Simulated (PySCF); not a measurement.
Two-component Hartree-Fock for Ac³⁺ (actinium, charge +3)

Start: [Rn]. Calculated with PySCF 2.14 in dyall-v2z with one added diffuse shell each of s, p, d, f type (27s24p18d11f, 266 functions): generalised Hartree-Fock with the X2C-1e Hamiltonian and a Gaussian nucleus; spin-orbit coupling (SO) screened by Boettger's factors.

```json
{"spinor shell": "1s1/2", "electrons": "2", "ε, screened SO (eV)": "-107369.7", "weight of nominal j (screened SO)": "1.000", "rms radius, screened SO (bohr)": "0.0161"}
{"spinor shell": "2s1/2", "electrons": "2", "ε, screened SO (eV)": "-20004.9", "weight of nominal j (screened SO)": "1.000", "rms radius, screened SO (bohr)": "0.0650"}
{"spinor shell": "2p1/2", "electrons": "2", "ε, screened SO (eV)": "-19246.9", "weight of nominal j (screened SO)": "1.000", "rms radius, screened SO (bohr)": "0.0546"}
{"spinor shell": "2p3/2", "electrons": "4", "ε, screened SO (eV)": "-15993.2", "weight of nominal j (screened SO)": "1.000", "rms radius, screened SO (bohr)": "0.0638"}
{"spinor shell": "3s1/2", "electrons": "2", "ε, screened SO (eV)": "-5085.9", "weight of nominal j (screened SO)": "1.000", "rms radius, screened SO (bohr)": "0.166"}
{"spinor shell": "3p1/2", "electrons": "2", "ε, screened SO (eV)": "-4742.5", "weight of nominal j (screened SO)": "1.000", "rms radius, screened SO (bohr)": "0.158"}
{"spinor shell": "3p3/2", "electrons": "4", "ε, screened SO (eV)": "-3990.2", "weight of nominal j (screened SO)": "1.000", "rms radius, screened SO (bohr)": "0.176"}
{"spinor shell": "3d3/2", "electrons": "4", "ε, screened SO (eV)": "-3444.3", "weight of nominal j (screened SO)": "1.000", "rms radius, screened SO (bohr)": "0.153"}
{"spinor shell": "3d5/2", "electrons": "6", "ε, screened SO (eV)": "-3288.8", "weight of nominal j (screened SO)": "1.000", "rms radius, screened SO (bohr)": "0.158"}
{"spinor shell": "4s1/2", "electrons": "2", "ε, screened SO (eV)": "-1324.0", "weight of nominal j (screened SO)": "1.000", "rms radius, screened SO (bohr)": "0.359"}
{"spinor shell": "4p1/2", "electrons": "2", "ε, screened SO (eV)": "-1169.6", "weight of nominal j (screened SO)": "1.000", "rms radius, screened SO (bohr)": "0.359"}
{"spinor shell": "4p3/2", "electrons": "4", "ε, screened SO (eV)": "-974.16", "weight of nominal j (screened SO)": "1.000", "rms radius, screened SO (bohr)": "0.395"}
{"spinor shell": "4d3/2", "electrons": "4", "ε, screened SO (eV)": "-725.63", "weight of nominal j (screened SO)": "1.000", "rms radius, screened SO (bohr)": "0.397"}
{"spinor shell": "4d5/2", "electrons": "6", "ε, screened SO (eV)": "-688.48", "weight of nominal j (screened SO)": "1.000", "rms radius, screened SO (bohr)": "0.408"}
{"spinor shell": "4f5/2", "electrons": "6", "ε, screened SO (eV)": "-360.22", "weight of nominal j (screened SO)": "1.000", "rms radius, screened SO (bohr)": "0.407"}
{"spinor shell": "4f7/2", "electrons": "8", "ε, screened SO (eV)": "-351.03", "weight of nominal j (screened SO)": "1.000", "rms radius, screened SO (bohr)": "0.412"}
{"spinor shell": "5s1/2", "electrons": "2", "ε, screened SO (eV)": "-314.54", "weight of nominal j (screened SO)": "1.000", "rms radius, screened SO (bohr)": "0.760"}
{"spinor shell": "5p1/2", "electrons": "2", "ε, screened SO (eV)": "-253.92", "weight of nominal j (screened SO)": "1.000", "rms radius, screened SO (bohr)": "0.797"}
{"spinor shell": "5p3/2", "electrons": "4", "ε, screened SO (eV)": "-210.13", "weight of nominal j (screened SO)": "1.000", "rms radius, screened SO (bohr)": "0.877"}
{"spinor shell": "5d3/2", "electrons": "4", "ε, screened SO (eV)": "-118.14", "weight of nominal j (screened SO)": "1.000", "rms radius, screened SO (bohr)": "1.01"}
{"spinor shell": "5d5/2", "electrons": "6", "ε, screened SO (eV)": "-111.48", "weight of nominal j (screened SO)": "1.000", "rms radius, screened SO (bohr)": "1.04"}
{"spinor shell": "6s1/2", "electrons": "2", "ε, screened SO (eV)": "-71.318", "weight of nominal j (screened SO)": "1.000", "rms radius, screened SO (bohr)": "1.71"}
{"spinor shell": "6p1/2", "electrons": "2", "ε, screened SO (eV)": "-52.092", "weight of nominal j (screened SO)": "1.000", "rms radius, screened SO (bohr)": "1.89"}
{"spinor shell": "6p3/2", "electrons": "4", "ε, screened SO (eV)": "-44.353", "weight of nominal j (screened SO)": "1.000", "rms radius, screened SO (bohr)": "2.10"}
```

```tsv
quantity	screened SO
E (hartree)	-25747.29775
M_J	0
⟨J²⟩	0.000
⟨L²⟩	0.347
⟨S²⟩	0.347
```

Breit and QED terms are absent; they matter most for the inner s and p1/2 levels.

Densities and radii are taken from the X2C orbitals without a picture-change correction, which distorts them close to the nucleus.

The PySCF run behind this took 45 s of wall time on 8 threads of AMD EPYC 7R43. The host was shared with other jobs. Work shared with other runs, such as the integrals, isn't counted.
